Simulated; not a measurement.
silylarsine (H5AsSi), singlet, geometry from GFN2-xTB; the program with B3LYP/6-31G.

Starting point, a job that works:

The input:
Input:
```yaml
crystal:
  periodic: [false, false, false]
  atoms:
    - {symbol: Si, position_ang: [-1.49296222, 0.17053097, 0.31614310]}
    - {symbol: As, position_ang: [0.75371282, -0.07592101, -0.21903957]}
    - {symbol: H, position_ang: [-2.29367511, -0.77990177, -0.46688108]}
    - {symbol: H, position_ang: [-1.93901103, 1.52536083, -0.03432123]}
    - {symbol: H, position_ang: [-1.81909019, -0.04494677, 1.73089424]}
    - {symbol: H, position_ang: [0.88634284, -1.32044560, 0.60966261]}
    - {symbol: H, position_ang: [1.19438155, 0.73789324, 0.96294779]}
basis:
  gaussian:
    orbitals: 6-31G
hamiltonian:
  xc: b3lyp
```

It converges to -2528.00834 Eh.

Edit:
```diff
 crystal:
-  periodic: [false, false, false]
+  periodic: [true, true, true]
   atoms:
```

**Question.** What does the program do after this edit?

**Answer.** periodic was left true beside a Gaussian basis. The program stops before any SCF cycle: `Error: YAML parse error: error: line 2 column 3: crystal: missing field 'lattice' (a structure is typed as 'lattice' and 'atoms', a molecule's as 'atoms' in Å alone, or read from a run's directory, 'checkpoint')`.

Edit:
Input:
```diff
   atoms:
-    - {symbol: Si, position_ang: [-1.49296222, 0.17053097, 0.31614310]}
-    - {symbol: As, position_ang: [0.75371282, -0.07592101, -0.21903957]}
-    - {symbol: H, position_ang: [-2.29367511, -0.77990177, -0.46688108]}
-    - {symbol: H, position_ang: [-1.93901103, 1.52536083, -0.03432123]}
-    - {symbol: H, position_ang: [-1.81909019, -0.04494677, 1.73089424]}
-    - {symbol: H, position_ang: [0.88634284, -1.32044560, 0.60966261]}
-    - {symbol: H, position_ang: [1.19438155, 0.73789324, 0.96294779]}
+    - {symbol: Si, position_ang: [-2.82128971, 0.32225683, 0.59742388]}
+    - {symbol: As, position_ang: [1.42431081, -0.14346992, -0.41392480]}
+    - {symbol: H, position_ang: [-4.33441778, -1.47380075, -0.88227737]}
+    - {symbol: H, position_ang: [-3.66419980, 2.88251421, -0.06485772]}
+    - {symbol: H, position_ang: [-3.43758226, -0.08493709, 3.27091606]}
+    - {symbol: H, position_ang: [1.67494522, -2.49528055, 1.15209536]}
+    - {symbol: H, position_ang: [2.25705402, 1.39441613, 1.81970760]}
 basis:
```

**Question.** What does the program do after this edit?

**Answer.** Coordinates in bohr were typed under position_ang. The run ends without an error, but with the wrong result: -2527.37922 Eh against -2528.00834 Eh for the correct input (394.8 kcal/mol).

Edit:
```diff
   xc: b3lyp
+accuracy: tight
```

**Question.** Predict the outcome of the edited job.

**Answer.** accuracy has a value that isn't offered. The program stops before any SCF cycle: `Error: YAML parse error: error: line 16 column 1: unknown variant 'tight', expected one of low, medium, high`.

Edit:
```diff
   atoms:
-    - {symbol: Si, position_ang: [-1.49296222, 0.17053097, 0.31614310]}
+    - {symbol: Si, position: [-1.49296222, 0.17053097, 0.31614310]}
```

**Question.** Predict the outcome of the edited job.

**Answer.** position was typed without its unit. The program stops before any SCF cycle: `Error: invalid value for 'crystal.atoms': an atom of a molecule in open space has symbol and position_ang alone`.

Edit:
```diff
   xc: b3lyp
+scf:
+  occupations: {method: fixed}
```

**Question.** What does the program do after this edit?

**Answer.** A plane-wave key was typed in a Gaussian-basis run. The program stops before any SCF cycle: `Error: invalid value for 'basis.gaussian': such a run doesn't read scf.occupations; remove what it names`.
